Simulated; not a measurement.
The numbers below are computed, except where a source is named.
All-electron atom: Yb+ in [Kr] 4d10 4f14 5s2 5p5 6s2 (not the ground configuration).

Level of theory: scalar-relativistic Kohn-Sham, PBEsol, spin-polarised, spherical densities, finite nucleus; open shells are filled with parallel spins first (spin-orbit coupling, left out, can overturn this in heavy ions); Fermi nuclear charge, rms radius 5.3108 fm (a radial shooting solver on a logarithmic mesh with Libxc functionals).

Energy parts (hartree):
part                       energy
total                 -14052.5686
kinetic                15308.8624
electron-nucleus      -34563.7218
Hartree                 5490.2691
exchange-correlation    -287.9783

Orbitals (lengths in bohr, moments of r in powers of bohr; <r^-3> diverges for s and p1/2; r(max) is where P^2 peaks; r(90%) holds 90 % of the orbital's charge):
orbital  occ.  eigenvalue (hartree)      <r>  <r^-3>   r(max)  r(90%)
1s up       1             -2249.650  0.01967       -  0.01238  0.0357
1s down     1             -2249.647  0.01967       -  0.01238  0.0357
2s up       1             -381.5502  0.08336       -  0.07061   0.129
2s down     1             -381.5486  0.08336       -  0.07061   0.129
2p up       3             -336.4335  0.07416   15970  0.05756   0.121
2p down     3             -336.4311  0.07416   15970  0.05756   0.121
3s up       1             -86.32573   0.2168       -   0.1995   0.318
3s down     1             -86.32451   0.2168       -   0.1995   0.318
3p up       3             -72.72047   0.2163    3482   0.1966   0.323
3p down     3             -72.71897   0.2163    3482   0.1966   0.323
3d up       5             -56.13091   0.1961   457.9   0.1602   0.305
3d down     5             -56.12930   0.1961   457.9   0.1602   0.305
4s up       1             -17.32666   0.4882       -   0.4552   0.702
4s down     1             -17.32416   0.4882       -   0.4552   0.702
4p up       3             -12.86127   0.5187   789.9   0.4764   0.755
4p down     3             -12.85846   0.5186   790.0   0.4765   0.755
4d up       5              -6.98042   0.5608   87.29   0.4912   0.844
4d down     5              -6.97638   0.5605   87.35   0.4912   0.843
4f up       7              -0.56016   0.7697   12.38   0.4838    1.34
4f down     7              -0.54888   0.7651   12.48   0.4833    1.33
5s up       1              -2.47874    1.199       -    1.069    1.73
5s down     1              -2.44772    1.198       -    1.067    1.73
5p up       3              -1.44910    1.418   99.56    1.224    2.08
5p down     2              -1.41719    1.421   99.47    1.223    2.09
6s up       1              -0.40416    3.292       -    2.906    4.76
6s down     1              -0.39969    3.319       -    2.933    4.80

The highest occupied level is 6s down at -10.876 eV. The electron density at the nucleus is 1.084e+06 e/bohr^3 (large components only). Summed over all electrons, <r^2> = 57.33 bohr^2, which gives a Langevin (diamagnetic) susceptibility term of -45.4 x 10^-6 cm^3/mol.

Timing: the calculation behind this took 0.46 s (wall time) on one thread (processor not recorded).
